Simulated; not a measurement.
Input:
A basis named .json is the Basis Set Exchange file of that set.

Input:
```yaml
crystal:
  periodic: [false, false, false]
  atoms:
    - {symbol: Li, position_ang: [-0.00000000, -0.00000000, -1.81701305]}
    - {symbol: Cl, position_ang: [0.00000000, 0.00000000, 0.32064936]}
basis:
  gaussian:
    orbitals: def2-QZVPP.json
    fitting: {mean_field: def2-universal-jkfit, correlation: def2-QZVPP-RIFIT.json}
total_charge: -1
magnetization: {spin_polarized: true, initial_magnetization: 1}
correlation: {method: mp2, electrons: outside_noble_gas}
```

Question: Predict the final energy.

Answer: -467.29826 Eh (RI-MP2/def2-QZVPP). The basis has 105 functions.
